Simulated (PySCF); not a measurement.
Species: (H2Ga-mu-NHMe)2, C2H12Ga2N2.
Z-matrix (Å and degrees, PBE0-D3(BJ)/def2-SVP geometry), rows numbered from 1:
```
Ga
H   1  1.5732
H   1  1.5725  2  125.52
N   1  2.0199  2  109.30  3  -132.71
C   4  1.4625  1  117.46  2   131.83
Ga  4  2.0211  1   92.18  2  -105.45
H   6  1.5722  4  109.17  1  -113.66
H   6  1.5730  4  109.09  1   105.51
N   6  2.0203  4   87.66  1    -4.29
C   9  1.4630  1  117.09  2  -132.59
H   4  1.0199  1  109.72  2     6.28
H   5  1.1027  4  112.05  1   -63.99
H   5  1.1027  4  112.01  1   174.20
H   5  1.0999  4  109.65  1    55.16
H   9  1.0198  1  109.95  2    -7.04
H  10  1.0997  9  109.64  1   -53.64
H  10  1.1028  9  112.02  1  -172.75
H  10  1.1027  9  112.01  1    65.50
```

NICS is the negative of the GIAO shielding at a point without a nucleus: at the ring centre (0) and 1 Å above and below it (1); zz is the component along the ring normal. Level: GIAO B3LYP/pcSseg-1 (pcSseg-2 on Ga) (PySCF, non-relativistic, gas phase) on the PBE0-D3(BJ)/def2-SVP geometry, one conformer. Spin–orbit coupling is left out although an atom past zinc is present.

Ring bond lengths (Å): Ga1–N4 2.020, N4–Ga6 2.021, Ga6–N9 2.020, N9–Ga1 2.021.

Give the NICS values of each ring in ppm.

```
         ring                               type  NICS(0)  NICS(1), two faces  NICS(1)zz, two faces  rms pucker (Å)  centre to ring atoms, mean (Å)
Ga1–N4–Ga6–N9  4-membered ring with 2 Ga and 2 N     -5.1         -0.8 / -1.8             3.6 / 1.7            0.04                            1.43
```

What can be read from them?

- Ga1–N4–Ga6–N9: mean NICS(1)zz 2.7 ppm, near zero. Ga1, N4, Ga6, N9 have four or more neighbours, so the value isn't read as a sign of a π ring current.

What are the shieldings of the ring atoms and their hydrogens in the same run (means over atoms taken as equivalent)?

```
   atoms                       environment  σ isotropic (ppm)
Ga1 (×2)     gallium bonded to 2 N and 2 H             1442.4
 H2 (×4)               hydrogen on gallium              26.86
 N4 (×2)  nitrogen bonded to C, 2 Ga and H              224.6
H11 (×2)              hydrogen on nitrogen              30.62
```

How do the values depend on the level or the medium?

```
                               level  NICS(0), Ga1–N4–Ga6–N9  mean NICS(1)zz, Ga1–N4–Ga6–N9
B3LYP/pcSseg-1 (pcSseg-2 on Ga), gas                    -5.1                            2.7
  PBE/pcSseg-1 (pcSseg-2 on Ga), gas                    -5.2                            2.9
 PBE0/pcSseg-1 (pcSseg-2 on Ga), gas                    -5.4                            2.5
```

The geometry is the same throughout.

Wall times with 18 atoms in the input: B3LYP/pcSseg-1 Ga:pcSseg-2 NMR shielding, 35 s; PBE0/pcSseg-1 Ga:pcSseg-2 NMR shielding, 49 s; PBE/pcSseg-1 Ga:pcSseg-2 NMR shielding, 54 s. They ran on one thread of AMD EPYC 9R45. This isn't a like-for-like benchmark. The hosts were shared with other jobs, which can slow a run.
